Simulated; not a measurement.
Reaction (redistribution): `C[B]([GeH3])[AlH][F]` + `CBC` → `C[B](C)[GeH3]` + `C[BH][AlH][F]`

Calculated with an electronic-structure code (gas phase, PBE0-D4/def2-TZVP geometries, no zero-point term in ΔE). CBS: MP2 limit from def2 TZ/QZ plus the TZ coupled-cluster correction, frozen cores. DFT in def2-TZVPP. B3LYP here is the variant with VWN-RPA as its local correlation; programs differ in this. For Ge outer-core shells are correlated without core-valence functions, which leaves a few kJ/mol of doubt a bond. Scalar relativity is left out up to krypton. Each species was taken in one conformer, which may not be the lowest.

```json
{"level": "r2SCAN0-D4", "ΔE (kcal/mol)": "1.9"}
{"level": "BHLYP-D4", "ΔE (kcal/mol)": "1.8"}
{"level": "ωB97X-V", "ΔE (kcal/mol)": "1.4"}
{"level": "B3LYP", "ΔE (kcal/mol)": "1.7"}
{"level": "BHLYP", "ΔE (kcal/mol)": "1.6"}
{"level": "LC-ωPBE", "ΔE (kcal/mol)": "1.5"}
{"level": "RPA@PBE/def2-TZVPP", "ΔE (kcal/mol)": "1.4"}
{"level": "MP2/CBS(def2)", "ΔE (kcal/mol)": "1.7"}
```

Q: What does CCSD(T)/CBS give? (An estimate is asked.)

A: The calculation gave: +1.7 kcal/mol. The listed levels differ from it by 0.2, 0.1, -0.3, 0.0, -0.1, -0.2, -0.3, 0.0 kcal/mol.

Largest T1 diagnostic among the species: 0.013.

Leaving LDA and LC-ωPBE aside and taking each functional with its dispersion term where it has one, the values, not all of them listed here, spread over 0.7 kcal/mol, from ωB97X-V to r2SCAN-D4.

CCSD(T)/CBS has its own doubt, a few kJ/mol and more with outer-core shells, so smaller differences from it don't rank the levels.

Wall times of runs on species here (9 to 13 atoms): PBE0-D4/def2-TZVPP single point (4 runs), 2.2 to 6 s each; r2SCAN-D4/def2-TZVPP single point (4 runs), 3.3 to 9 s each; wB97X-V/def2-TZVPP single point (4 runs), 6 to 14 s each; PBE0-D4/def2-TZVP vibrational analysis (4 runs), 88 s to 4.2 min each. They ran on 2 to 4 threads of Arm Neoverse V1 or Arm Neoverse V2 (where recorded). Some hosts were shared, so the times are rough. The program was a development build.
